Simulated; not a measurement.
A set of 12 reactions (ligand exchange), with CCSD(T)/CBS values in kJ/mol:

```
                                                                           reaction      ΔE
             `[NH2][Mg][O][SiH3]` + `S[SiH2]S` → `[SiH3]S[SiH2]S` + `[NH2][Mg][OH]`    60.7
`C[SiH](O)[GeH2][OH]` + `C=C[SiH](O)O` → `C=C[Si@@H](O)O[Si@@H](C)O` + `[OH][GeH3]`  -131.1
                                    `F[B](F)[SnH3]` + `OCF` → `FC[O][SnH3]` + `FBF`   -40.9
      `C=[CH][AlH][CH2][SiH3]` + `S[SiH2]S` → `[SiH3]S[SiH2]S` + `C=[CH][AlH][CH3]`   -51.6
                                  `B/C=C/CO` + `CO[SiH2]N` → `BN[SiH2]OC` + `C=CCO`  -106.7
                                  `Cl[SiH2][SbH2]` + `BN` → `BN[SiH2]Cl` + `[SbH3]`   -16.6
                      `F[BH][GeH2][F]` + `[OH][InH2]` → `FB[O][InH2]` + `[F][GeH3]`  -195.2
                                     `CO[SiH](C)Cl` + `BN` → `BN[SiH](C)Cl` + CH₃OH    54.2
              `FCC[SiH3]` + `O[SiH](Br)O[SiH3]` → `[SiH3]O[SiH](Br)O[SiH3]` + `CCF`  -116.5
                                         `FCC[SiH2]Cl` + HBr → `Cl[SiH2]Br` + `CCF`   -96.3
                                         `[F][Sn][F]` + CH₃OH → `C[O][Sn][F]` + H–F    28.1
                      `[NH2][GaH][O][SiH2]O` + NH₃ → `[NH2][GaH][NH2]` + `O[SiH2]O`    44.8
```

Calculated with an electronic-structure code (gas phase, PBE0-D4/def2-TZVP geometries, no zero-point term in ΔE). CCSD(T)/CBS is the MP2 limit (def2-TZVPP, def2-QZVPP) plus CCSD(T) − MP2 in def2-TZVPP, frozen cores. This one scheme is used for every species. Functionals use def2-TZVPP. B3LYP here is the variant with VWN-RPA as its local correlation; programs differ in this. Elements past krypton have def2 core potentials. For Br, Ga, Ge, In, Mg, Sb, Sn outer-core shells are correlated without core-valence functions, which leaves a few kJ/mol of doubt a bond. Scalar relativity is left out up to krypton. One conformer a species, not always the lowest.

Q: Give the mean, mean absolute and largest difference (level minus CCSD(T)/CBS, kJ/mol) for: PBE-D4, PBE0-D4, B3LYP-D4, ωB97X-V, B2PLYP, r2SCAN, HF/def2-TZVPP, CCSD/def2-TZVPP, CCSD(T)/def2-TZVPP, HF/def2-QZVPP, SCS-MP2/def2-QZVPP, HF/CBS(def2), MP2/CBS(def2), CCSD/CBS(def2). (Estimate.)

A: Computed: 
```json
{"level": "PBE-D4", "mean": "6.1", "mean absolute": "9.4", "largest": "21.6"}
{"level": "PBE0-D4", "mean": "3.9", "mean absolute": "6.3", "largest": "14.4"}
{"level": "B3LYP-D4", "mean": "1.3", "mean absolute": "2.5", "largest": "6.3"}
{"level": "ωB97X-V", "mean": "1.7", "mean absolute": "2.8", "largest": "10.7"}
{"level": "B2PLYP", "mean": "0.8", "mean absolute": "2.7", "largest": "6.7"}
{"level": "r2SCAN", "mean": "2.0", "mean absolute": "3.3", "largest": "8.2"}
{"level": "HF/def2-TZVPP", "mean": "-2.8", "mean absolute": "13.0", "largest": "27.3"}
{"level": "CCSD/def2-TZVPP", "mean": "0.5", "mean absolute": "4.1", "largest": "-9.5"}
{"level": "CCSD(T)/def2-TZVPP", "mean": "0.5", "mean absolute": "3.3", "largest": "-7.4"}
{"level": "HF/def2-QZVPP", "mean": "-3.2", "mean absolute": "14.2", "largest": "29.5"}
{"level": "SCS-MP2/def2-QZVPP", "mean": "-2.1", "mean absolute": "3.9", "largest": "-7.6"}
{"level": "HF/CBS(def2)", "mean": "-3.3", "mean absolute": "14.4", "largest": "29.8"}
{"level": "MP2/CBS(def2)", "mean": "-2.4", "mean absolute": "3.2", "largest": "-5.5"}
{"level": "CCSD/CBS(def2)", "mean": "0.0", "mean absolute": "1.7", "largest": "4.5"}
```

The largest T1 diagnostic in the set is 0.017, for `C[O][Sn][F]` (customary mark 0.02).

CCSD(T)/CBS is a level of theory with its own doubt, and the functionals carry their triple-zeta basis error, so these figures describe this set and don't rank the functionals.

Wall times of runs on species here (2 to 18 atoms): PBE-D4/def2-TZVPP single point (43 runs), 0.2 to 5.5 s each on 2 to 4 threads, plus one NVIDIA H100 GPU for 3 of the runs; B3LYP-D4/def2-TZVPP single point (43 runs), 0.25 to 8.5 s each on 2 to 4 threads, plus one NVIDIA H100 GPU for 3 of the runs; wB97X-V/def2-TZVPP single point (43 runs), 0.4 to 15 s each on 2 to 4 threads, plus one NVIDIA H100 GPU for 3 of the runs; MP2/def2-QZVPP single point (30 runs), 2.5 to 42 s each on 2 to 4 threads, plus one NVIDIA H100 GPU for 3 of the runs; PBE0-D4/def2-TZVP relaxation (43 runs), 0.76 s to 4.5 min each on 2 to 4 threads, plus one NVIDIA H100 GPU for 4 of the runs; PBE0-D4/def2-TZVP vibrational analysis (33 runs), 1.2 s to 3.3 min each on 2 to 4 threads. They ran on various AMD EPYC, Arm Neoverse and Intel Xeon processors (where recorded). Some hosts and some GPUs were shared, and the program was a development build.
